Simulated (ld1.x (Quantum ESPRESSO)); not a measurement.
## Building the RRKJ potential for phosphorus (P) (LDA (PZ), scalar-relativistic).

ld1.x (Quantum ESPRESSO) 7.5 was run on this input:

```
&input
   title='P', zed=15., rel=1, dft='PZ', iswitch=3,
   config='[Ne] 3s1.5 3p3.5 3d-2',
   nld=3, rlderiv=1.95, eminld=-3.0, emaxld=5.0, deld=0.02
 /
 &inputp
   pseudotype=2, tm=.false., rho0=0.01, lloc=2,
   nlcc=.false.,
   file_pseudopw='P.UPF', file_wfcaegen='ae.wfc', file_wfcncgen='nc.wfc', file_beta='beta', file_chi='chi'
 /
3
3S  1  0   1.50   0.00  1.20  1.20  0.0
3P  2  1   3.50   0.00  1.70  1.70  0.0
3D  3  2  -2.00   0.15  1.80  1.80  0.0
 &test
   configts(1)='3s1.5 3p3.5'
 /
```

Command:

```bash
ld1.x < P.in > P.out
```

The program printed (shortened: banner, matrices, multipoles, cross overlaps and the repeated all-electron block are left out):

```
[... start of the log left out ...]
     3 1     3P 1( 3.50)        -0.4326        -0.2163        -5.8861

     final scf error:  3.5E-16 reached in  26 iterations

     Etot =    -681.263175 Ry,    -340.631587 Ha,   -9269.057694 eV

     Ekin =     682.783560 Ry,     341.391780 Ha,    9289.743583 eV
     Encl =   -1626.521781 Ry,    -813.260891 Ha,  -22129.956212 eV
     Eh   =     306.104022 Ry,     153.052011 Ha,    4164.757383 eV
     Exc  =     -43.628975 Ry,     -21.814488 Ha,    -593.602448 eV

     normalization and overlap integrals

     s(1S/1S) =  1.000000  <r> =   0.1039  <r2> =    0.0145  r(max) =   0.0675
     s(2S/2S) =  1.000000  <r> =   0.5219  <r2> =    0.3250  r(max) =   0.4187
     s(2P/2P) =  1.000000  <r> =   0.4862  <r2> =    0.2970  r(max) =   0.3515
     s(3S/3S) =  1.000000  <r> =   1.8829  <r2> =    4.1346  r(max) =   1.5557
     s(3P/3P) =  1.000000  <r> =   2.3439  <r2> =    6.6146  r(max) =   1.8075

     ------------------------ End of All-electron run ------------------------

     --------------------- Generating NC pseudopotential ---------------------

      Generating local pot.: lloc=2, matching radius rcloc =   1.8000
     Message from routine compute phi:
     negative determinant

      ld=   0.847609 f2ae -2.223101 faenor  0.158231
           0        1148        1147   101.18492657757686

 %%%%%%%%%%%%%%%%%%%%%%%%%%%%%%%%%%%%%%%%%%%%%%%%%%%%%%%%%%%%%%%%%%%%%%%%%%%%%%
     Error in routine compute_chi (1):
     n is too large
 %%%%%%%%%%%%%%%%%%%%%%%%%%%%%%%%%%%%%%%%%%%%%%%%%%%%%%%%%%%%%%%%%%%%%%%%%%%%%%

     stopping ...
```

The run stopped because the Bessel-function wave could not be built (negative determinant in compute_phi), and the routine for χ then failed on it.

The run took about 0.09 s on one core of a shared server CPU.
